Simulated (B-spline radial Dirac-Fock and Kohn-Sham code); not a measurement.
Electron momentum distribution of Sg³³⁺: Compton profiles

System: Sg³³⁺ in the configuration [Xe] 4f14 5d5 (predicted ground configuration).

Level of theory: the impulse approximation on Dirac-Fock orbitals of the configuration average with a finite nucleus; a radial atomic solver. pz is in atomic units of momentum; subshell profiles are per electron, for a selection of subshells; open shells are spread over both j values by their weights.

| pz | J total | J 1s1/2 | J 2p1/2 | J 4f5/2 | J 5d5/2 |
| --- | --- | --- | --- | --- | --- |
| 0 | 3.574 | 0.00581 | 0.00995 | 0.0358 | 0.0918 |
| 0.42 | 3.564 | 0.00581 | 0.00995 | 0.0358 | 0.0918 |
| 0.6 | 3.553 | 0.00581 | 0.00995 | 0.0358 | 0.0918 |
| 0.86 | 3.530 | 0.00581 | 0.00995 | 0.0358 | 0.0918 |
| 1.2 | 3.487 | 0.00581 | 0.00995 | 0.0358 | 0.0917 |
| 1.8 | 3.371 | 0.00581 | 0.00995 | 0.0358 | 0.0910 |
| 2.5 | 3.170 | 0.00580 | 0.00995 | 0.0358 | 0.0875 |
| 3.6 | 2.759 | 0.00580 | 0.00995 | 0.0358 | 0.0715 |
| 5.1 | 2.216 | 0.00578 | 0.00995 | 0.0355 | 0.0366 |
| 7.4 | 1.688 | 0.00575 | 0.00993 | 0.0332 | 0.00887 |
| 11 | 1.089 | 0.00569 | 0.00986 | 0.0239 | 0.00644 |
| 15 | 0.6557 | 0.00558 | 0.00968 | 0.0126 | 0.00213 |
| 22 | 0.3187 | 0.00534 | 0.00899 | 0.00301 | 0.000601 |
| 31 | 0.1501 | 0.00492 | 0.00748 | 0.000448 | 0.000430 |
| 44 | 0.06320 | 0.00422 | 0.00497 | 3.67e-05 | 0.000112 |
| 63 | 0.02408 | 0.00318 | 0.00234 | 1.79e-06 | 1.32e-05 |
| 90 | 0.009299 | 0.00200 | 0.000791 | < 1e-6 | < 1e-6 |

J(0) = 3.574. The 5p3/2 subshell gives the largest part, 13 %.

Mean momentum ⟨p⟩ by subshell (a.u.): 1s1/2 152, 2s1/2 53.6, 2p1/2 68.5, 2p3/2 49.0, 3s1/2 25.6, 3p1/2 30.4, 3p3/2 24.6, 3d3/2 29.5, 3d5/2 28.0, 4s1/2 13.9, 4p1/2 15.7, 4p3/2 13.4, 4d3/2 15.1, 4d5/2 14.5, 4f5/2 16.2, 4f7/2 15.9, 5s1/2 7.91, 5p1/2 8.62, 5p3/2 7.70, 5d3/2 8.34, 5d5/2 8.10.

Values without a named source are computed, but for edge energies of neutral atoms, which are taken from tables.
